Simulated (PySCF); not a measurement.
CH$_{8}$AlP (SMILES P.[CH3][AlH2]), singlet, at a GFN2-xTB geometry (such geometries of metal compounds can be far from the true shape).

Here is a job for PySCF.
```python
from pyscf import gto, scf, mcscf
import numpy

mol = gto.M(
    atom='''
Al   -0.63182231   -0.18997562    0.81072501
H     0.24253712   -1.40285027    1.32107004
H    -2.00197296   -0.64355305    0.20681078
C    -0.28056921    1.65828207    1.45956267
H    -1.21019449    2.19408379    1.68884174
H     0.26799510    2.29616260    0.75431857
H     0.30662241    1.66198188    2.38688122
P     0.61655423   -0.56779514   -1.35540810
H     1.94500519   -0.84609973   -1.08758871
H     0.82955223   -0.32844541   -2.70623215
H     0.26924729   -1.89436202   -1.52978110
''',
    basis='6-31g*',
    verbose=4,
)

mf = scf.RHF(mol)
mf.kernel()
mc = mcscf.CASSCF(mf, 3, 4)
mc.fix_spin_(ss=0.0)
mc.kernel()
occ = numpy.linalg.eigvalsh(mc.fcisolver.make_rdm1(mc.ci, mc.ncas, mc.nelecas))[::-1]
ss = mc.fcisolver.spin_square(mc.ci, mc.ncas, mc.nelecas)[0]
print('natural occupations', occ.round(4), ' <S^2>', round(ss, 4))
```

**Question.** What SCF-reference Mulliken (on the basis functions themselves) charges in atom order does CASSCF(4,3)/6-31G* (PySCF) give?

**Answer.** Al1 0.65, H2 -0.22, H3 -0.21, C4 -0.83, H5 0.17, H6 0.15, H7 0.17, P8 0.05, H9 0.02, H10 0.02, H11 0.04

**Question.** Predict the SCF-reference HOMO-LUMO gap from CASSCF(4,3)/6-31G*.

**Answer.** 13.42 eV

**Question.** Estimate the number of basis functions that CASSCF(4,3)/6-31G* returns for this input.

**Answer.** 66

**Question.** Predict the nuclear repulsion energy from CASSCF(4,3)/6-31G*.

**Answer.** 143.1112 Eh

**Question.** Roughly what does it cost on one core?

**Answer.** around 15 core-seconds (rough).
